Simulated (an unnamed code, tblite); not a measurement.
Removing and adding an electron: Cu(py)(NCS) (C6H5CuN2S). The state is a singlet with charge 0. Geometry: r2SCAN-D4/def2-SVP. The unnamed code, gas phase; energy differences of separate SCF runs; the oxidised species was run as a doublet alone; the reduced species was run as a doublet alone.

```
atom   x (Å)   y (Å)   z (Å)
 Cu1  -0.501   1.607   0.924
  N2  -0.014   0.048   0.025
  C3   0.343  -1.064   0.708
  C4   0.712  -2.245   0.072
  C5   0.716  -2.293  -1.324
  C6   0.348  -1.146  -2.032
  C7  -0.009  -0.001  -1.328
  H8   0.328  -0.987   1.799
  H9   0.991  -3.114   0.673
 H10   1.001  -3.208  -1.851
 H11   0.334  -1.131  -3.125
 H12  -0.303   0.916  -1.846
 N13  -0.968   3.098   1.788
 C14  -1.280   4.093   2.369
 S15  -1.699   5.427   3.150
```

The xTB rows come from tblite.

(1) Estimate orbital energies and vertical ionisation energies and electron affinities at: GFN1-xTB; GFN2-xTB; PBE-D4/def2-SVP; PBE-D4/def2-TZVP; PBE0-D4/def2-SVP; PBE0-D4/def2-TZVP.

## Answers

(1) 
```tsv
level	−HOMO (eV)	vertical IE (eV)	−LUMO (eV)	vertical EA (eV)	HOMO–LUMO gap (eV)	IE − EA (eV)	remarks
GFN1-xTB	9.78	12.68	8.96	6.18	0.82	6.49	–
GFN2-xTB	9.34	12.06	8.47	5.64	0.87	6.42	–
PBE-D4/def2-SVP	4.35	–	3.21	0.65	1.14	–	HOMO above zero (-1 doublet)
PBE-D4/def2-TZVP	4.63	7.38	3.35	–	1.28	–	restricted SCF unstable in HF (singlet)
PBE0-D4/def2-SVP	5.31	–	2.53	0.76	2.78	–	HOMO above zero (-1 doublet), restricted SCF unstable in HF (singlet)
PBE0-D4/def2-TZVP	5.57	7.51	2.60	–	2.97	–	restricted SCF unstable in HF (singlet)
```

Run but left out: PBE-QIDH/def2-TZVP (singlet: restricted singlet, unstable in another Hartree–Fock run and untested here).   A HOMO above zero means that the electron is unbound at that level or that self-interaction error raises the level; the energy of removing that electron tells which. Raw xTB energy differences between charge states are shifted by several eV; the methods need an empirical correction for them. Sets without diffuse functions give affinities that are too small.

Wall times with 15 atoms in the input: PBE-D4/def2-SVP single point in the unnamed code (2 runs), 3.9 to 6 s each on 4 threads; PBE0-D4/def2-SVP single point in the unnamed code (2 runs), 6.5 to 10 s each on 4 threads; PBE-D4/def2-TZVP single point in the unnamed code (2 runs), 12 to 38 s each on 4 threads; PBE0-D4/def2-TZVP single point in the unnamed code (2 runs), 21 to 89 s each on 4 threads. They ran on Arm Neoverse V1. The hosts were shared, and the unnamed code was a development build.
